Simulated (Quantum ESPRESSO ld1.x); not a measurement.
Task: Coherent X-ray form factor from a spherical all-electron density. Method: Dirac Kohn-Sham, LDA (Slater exchange, VWN5 correlation), spin-unpolarised, spherical densities, point nucleus; computed with ld1.x of Quantum ESPRESSO 7.5.

| sin(theta)/lambda (1/angstrom) | f0 (electrons) |
|---|---|
| 0.05 | 49.948 |
| 0.1 | 49.792 |
| 0.15 | 49.533 |
| 0.2 | 49.175 |
| 0.25 | 48.720 |
| 0.3 | 48.173 |
| 0.4 | 46.821 |
| 0.5 | 45.169 |
| 0.6 | 43.271 |
| 0.8 | 38.987 |
| 1 | 34.458 |
| 1.25 | 29.086 |
| 1.5 | 24.525 |
| 2 | 18.359 |

The species is in the configuration that NIST lists as its ground one. Which atom or ion scatters so?

Result: The plutonium ion Pu44+, [Kr] 4d10 4f4. Extrapolating in s^2 from the first two rows gives f0(0) = 50.0, near the electron count 50; among species with that count, the fall with angle is slower the higher Z, and the table is that of Z = 94.

Cost: the calculation behind this took 0.74 s of wall time on one thread (processor not recorded).
